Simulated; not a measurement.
Computed with an electronic-structure code on PBE0-D4/def2-TZVP structures; ΔE is electronic, products minus reactants. CCSD(T)/CBS is the MP2 limit (def2-TZVPP, def2-QZVPP) plus CCSD(T) − MP2 in def2-TZVPP, frozen cores. This one scheme is used for every species, atoms too. DFT in def2-TZVPP. No spin–orbit coupling; open shells (•) take unrestricted orbitals. Spin–orbit coupling would lower the free atoms: a little for C, O. Bonds to As are less sure, by a few kJ/mol each and by 10 to 20 or more in all where they break to atoms, as the def2 sets lack core-valence functions. Scalar relativity is left out up to krypton. Each species was taken in one conformer, which may not be the lowest.

Reaction (atomization): `OCN[AsH2]` → As• + C• + 6 H• + N• + O•

CCSD(T)/CBS gives +785.9 kcal/mol.

Another level gave +768.1 kcal/mol. Which?
A. HF/def2-TZVPP
B. MP2/def2-TZVPP
C. ωB97M-V/def2-TZVPP
D. CCSD(T)/def2-TZVPP

B. MP2/def2-TZVPP 768.1, HF/def2-TZVPP 515.0, CCSD(T)/def2-TZVPP 761.7, ωB97M-V 788.1 kcal/mol.

Largest T1 diagnostic among the species: 0.011.

From PBE to PBE0 (25 % exact exchange), in def2-TZVPP and without D4, ΔE moves by −21.3 kcal/mol: exact exchange takes away binding that semilocal exchange gives to molecules. In def2-TZVPP, CCSD(T) changes the Hartree–Fock value by +246.7 kcal/mol (the triples alone add +13.8 kcal/mol) and MP2 changes it by +253.0 kcal/mol; breaking electron pairs costs correlation energy, which Hartree–Fock lacks.

For atomizations the MP2-based limit and the directly extrapolated one differ by several kJ/mol either way, and by 10 to 25 for some Ge, Se and Sn compounds, so smaller differences from it don't rank the levels.

Wall-clock times of runs on species here (10 atoms): PBE0-D4/def2-TZVPP single point, 1.9 s; wB97M-V/def2-TZVPP single point, 7 s; MP2/def2-QZVPP single point, 16 s; PBE0-D4/def2-TZVP relaxation, 26 s; CCSD(T)/def2-TZVPP single point, 1.7 min. They ran on 4 threads of AMD EPYC 7R43. The hosts were shared, and the program was a development build.
